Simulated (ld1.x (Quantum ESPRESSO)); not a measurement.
**astatine (At): one change to a TM potential, before and after**

- Element: astatine (At)
- Generator: ld1.x (Quantum ESPRESSO) 7.5
- Type: norm-conserving Troullier–Martins (Kleinman–Bylander form)
- Functional: PBE
- Relativity: scalar-relativistic
- Frozen core: [Xe] 4f14 5d10
- Valence charge: 7
- Reference configuration: 6s2 6p5
- Partial waves: 6s (bound): rc 1.85 bohr; 6p (bound): rc 1.85 bohr; 6d channel at -0.1 Ry: rc 1.65 bohr
- Local potential: all-electron potential smoothed inside 1.40 bohr (lloc = -1)
- Core correction: none

Change: core correction a·sin(br)/r model core inside 1.90 bohr.

Cutoffs: the cutoffs (Ry, on a coarse ladder) from which the occupation-weighted sum of valence levels, in a spherical-Bessel basis at the reference potential, stays within 10 and 1 mRy of its value at 400 Ry; they do not see the model core or the augmentation charge, which bear on the density cutoff. Errors are all-electron minus pseudo energies relative to the spin-unpolarised reference configuration.

**Question.** Predict the effect on cutoff, ghosts and configuration errors.

**Answer.** The potential gets neither clearly harder nor softer (35 Ry and 70 Ry → 35 Ry and 70 Ry); both files keep a bound ghost (d, p, s); of the 7 tests that both files solve, the error grows in 6 and shrinks in 0 by more than 15 % and 0.3 meV (median size 8.8 → 20.0 meV). A model core, the more so a compact one, raises the density cutoff, which this test does not measure.

```csv
quantity,base,changed
"cutoff, loose",35 Ry,35 Ry
"cutoff, tight",70 Ry,70 Ry
bound ghosts,"s, d, p","s, d, p"
"error for 6s2 6p4, meV [ΔE 10.48 eV]",-8.8,-12
"error for 6s2 6p3, meV [ΔE 29.19 eV]",-36,-56
"error for 6s2 6p2, meV [ΔE 56.81 eV]",-87,-166
"error for 6s1 6p5, meV [ΔE 24.02 eV]",-9.4,-48
"error for 6s2 6p4.5, meV [ΔE 4.27 eV]",-2.8,-3.3
"error for 6s2 6p5.3, meV [ΔE -1.68 eV]",+0.6,+0.5
"error for 6s1 6p6, meV [ΔE 12.87 eV]",+5.2,-20
s: phases at 1.99 bohr within 0.05 rad from the reference energy up to (Ry; the scan ends near 5),3.2,3.2
p: phases at 1.99 bohr within 0.05 rad from the reference energy up to (Ry; the scan ends near 5),to the end of the scan,to the end of the scan
d: phases at 1.99 bohr within 0.05 rad from the reference energy up to (Ry; the scan ends near 5),1.1,1.1
```

 A true bound ghost makes a file unfit for plane-wave use even where its test errors are small: the radial tests pick states by their node count and pass the ghost by.

Timing: of two timed runs behind this, the shorter needed 2.1 s of wall time and the longer 3 s, on one thread (processor not recorded).
